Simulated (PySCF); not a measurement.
# [AcH4]− at several levels of theory

Computed with PySCF 2.14.0 (density fitting, no spin-orbit coupling) at the geometry relaxed with PBE0:

```xyz
5
[AcH4]− (singlet)
Ac    0.0000    0.0000    0.0000
H     1.3265    1.3265    1.3265
H    -1.3265   -1.3265    1.3265
H     1.3265   -1.3265   -1.3265
H    -1.3265    1.3265   -1.3265
```

```csv
level,basis,state,HOMO (eV),gap (eV),charge on Ac1 (e),population of f-type functions on Ac1 (core shells left out),dipole about the centre of mass (D),largest force component (eV/Å)
PBE0,"Ac Stuttgart RSC 1997 with ECP60, H def2-SVP",singlet,-2.06,2.80,0.03,0.18,0.00,0.00
TPSSh,the same,singlet,-1.54,2.28,0.20,0.17,0.00,0.00
wB97X,the same,singlet,-4.49,5.23,-0.05,0.18,0.00,0.07
```

Charges are Mulliken's, which hang on the basis. The relaxation used the grid (50, 194), these runs (75, 302) or, all-electron (x2c bases, spin-free X2C Hamiltonian), (99, 590).

Task: What does PBE0 with Ac Stuttgart RSC 1997 with ECP60, H def2-TZVP give here?

Result: state singlet, HOMO (eV) -2.08, gap (eV) 2.82, charge on Ac1 (e) 0.22, population of f-type functions on Ac1 (core shells left out) 0.17, dipole about the centre of mass (D) 0.00, largest force component (eV/Å) 0.00. Time: 20 s on 2 threads of Intel(R) Xeon(R) Platinum 8488C (Sapphire Rapids), on a shared host, from free ions and atoms.

In the first row's basis the gap widens with exact exchange: 2.3 to 2.8 eV for TPSSh, PBE0 (a fixed share); 5.2 eV for wB97X (rising or full at long range).
